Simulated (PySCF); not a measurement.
C$_{2}$H$_{6}$AlF (SMILES [CH3][Al]([CH3])[F]), singlet, at a GFN2-xTB geometry (such geometries of metal compounds can be far from the true shape); PySCF with DF-MP2/cc-pVDZ.

Starting point, a job that works:

Here is a job for PySCF.
```python
from pyscf import gto, scf, mp

mol = gto.Mole()
mol.atom = '''
    Al   -0.018122    0.013841   -0.018150
    C     1.808266   -0.200631   -0.776433
    H     2.235444   -1.187839   -0.587723
    H     2.517574    0.524854   -0.369295
    H     1.788200   -0.049842   -1.860537
    C    -0.745277   -0.556671    1.742736
    H    -1.426969   -1.406597    1.640447
    H    -1.330043    0.248003    2.199605
    H     0.027221   -0.849799    2.455767
    F    -1.105974    0.787233   -1.004459
'''
mol.basis = 'cc-pvdz'
mol.charge = 0
mol.spin = 0
mol.verbose = 4
mol.build()

mf = scf.RHF(mol)
mf = mf.density_fit(auxbasis='def2-universal-jkfit')
mf.kernel()

pt = mp.MP2(mf, frozen=8)
pt.kernel()
print('E(MP2) = %.10f' % pt.e_tot)
```

It converges to -421.22341 Eh.

Edit:
```diff
-pt = mp.MP2(mf, frozen=8)
+pt = mp.MP2(mf, frozen=[1, 2, 3, 4, 5, 6, 7, 8])
 pt.kernel()
```

**Question.** Predict the outcome of the edited job.

**Answer.** The frozen orbitals were listed from 1, but PySCF counts from 0. The run ends without an error, but with the wrong result: -421.16989 Eh against -421.22341 Eh for the correct input (33.58 kcal/mol). Signs: MP2 correlation energy -0.4915 Eh in place of -0.5451 Eh.

Edit:
```diff
-pt = mp.MP2(mf, frozen=8)
+pt = mp.MP2(mf)
 pt.kernel()
```

**Question.** What happens when this is run?

**Answer.** frozen was left out, so core electrons are correlated in a valence basis. The run ends without an error, but with the wrong result: -421.23762 Eh against -421.22341 Eh for the correct input (-8.92 kcal/mol). Signs: MP2 correlation energy -0.5593 Eh in place of -0.5451 Eh.

Edit:
```diff
-pt = mp.MP2(mf, frozen=8)
-pt.kernel()
+pt = mp.MP2(mf)
+pt.kernel(8)
 print('E(MP2) = %.10f' % pt.e_tot)
```

**Question.** What does the program do after this edit?

**Answer.** The core count was passed to kernel() in place of the constructor. The run ends without an error, but with the wrong result: -421.23762 Eh against -421.22341 Eh for the correct input (-8.92 kcal/mol). Signs: MP2 correlation energy -0.5593 Eh in place of -0.5451 Eh.

Edit:
```diff
 pt.kernel()
-print('E(MP2) = %.10f' % pt.e_tot)
+print('E(MP2) = %.10f' % pt.e_corr)
```

**Question.** What does the program do after this edit?

**Answer.** pt.e_corr was printed as the total energy. The run ends without an error and prints the correlation energy, -0.54505 Eh, under the name of the total, which is -421.22341 Eh.
